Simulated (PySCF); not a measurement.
# Two probes of the same atoms: core binding energy and nuclear shielding

C6H7N.
Numbering: `[CH3:1][c:2]1[cH:3][cH:4][cH:5][n:6][cH:7]1`

Binding energies: delta-SCF UKS SCAN, pcX-2 on the ionised atom, pcseg-1 elsewhere, spin-free X2C (PySCF). Shieldings: GIAO HF/pcSseg-2, non-relativistic, same geometry.

```json
{"atom": "C1", "isotropic shielding (ppm)": "172.9"}
{"atom": "C2", "isotropic shielding (ppm)": "51.6"}
{"atom": "C3", "isotropic shielding (ppm)": "42.0"}
{"atom": "C4", "isotropic shielding (ppm)": "62.3"}
{"atom": "C5", "isotropic shielding (ppm)": "32.1"}
{"atom": "C7", "isotropic shielding (ppm)": "28.6"}
```

Question: What are the C 1s binding energies of these atoms?

Answer: 
| atom | environment | C 1s (eV) | isotropic shielding (ppm) |
| --- | --- | --- | --- |
| C4 | aromatic CH carbon | 290.49 | 62.3 |
| C2 | substituted aromatic carbon | 290.65 | 51.6 |
| C3 | aromatic CH carbon | 290.66 | 42.0 |
| C7 | aromatic CH next to a ring nitrogen | 290.99 | 28.6 |
| C1 | benzylic-type carbon | 291.01 | 172.9 |
| C5 | aromatic CH next to a ring nitrogen | 291.02 | 32.1 |

Over these 6 sites the two quantities correlate at r = 0.24. By binding energy: C4 < C2 ≈ C3 < C7 ≈ C1 ≈ C5. By shielding: C7 < C5 < C3 < C2 < C4 < C1.

Isolated species at its PBE0-D3(BJ)/def2-SVP geometry, gas phase.

Run times: of two timed runs behind this (inputs of 14 atoms), the shorter took 38 s of wall time and the longer 87 s, on one thread of Arm Neoverse V1. Among them: HF/pcSseg-2 NMR shielding, 38 s. The hosts were shared with other jobs, which can slow a run.
